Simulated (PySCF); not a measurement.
Cm⁷²⁺ (curium, charge +72) across methods

[Ar] 3d6, high-spin 5D determinant. Computed with PySCF 2.14 in an even-tempered Gaussian basis (17 s from 24 bohr⁻², ratio 2.5; 13 p from 31 bohr⁻², ratio 2.5; 7 d from 31 bohr⁻², ratio 2.5; 4 f from 120 bohr⁻², ratio 2.7; 3 g from 170 bohr⁻², ratio 2.7), with scalar relativity by spin-free X2C-1e.

```csv
method,E (hartree),mean ε 3p β (eV),mean ε 3d α (eV),mean ε 3d β (eV),Σ⟨r²⟩ (bohr²),⟨S²⟩
TPSSh,-25675.21,-9957.8,-9039.7,-9004.6,0.3024,6.000
PBE0,-25675.04,-9969.8,-9055.6,-9017.2,0.3023,6.000
UHF,-25671.26067,-10037.8,-9132.3,-9084.2,0.3022,6.000
PBE,-25675.88,-9946.3,-9029.4,-8994.2,0.3024,6.000
LDA,-25657.29,-9943.4,-9027.9,-8989.5,0.3025,6.000
M06,-25675.74,-9971.7,-9059.1,-9012.9,0.3022,6.000
r2SCAN,-25675.36,-9955.7,-9039.3,-9001.4,0.3023,6.000
```

Spin-orbit coupling is strong in this species (close to jj coupling), so the high-spin LS determinant is a model state, not a physical level.
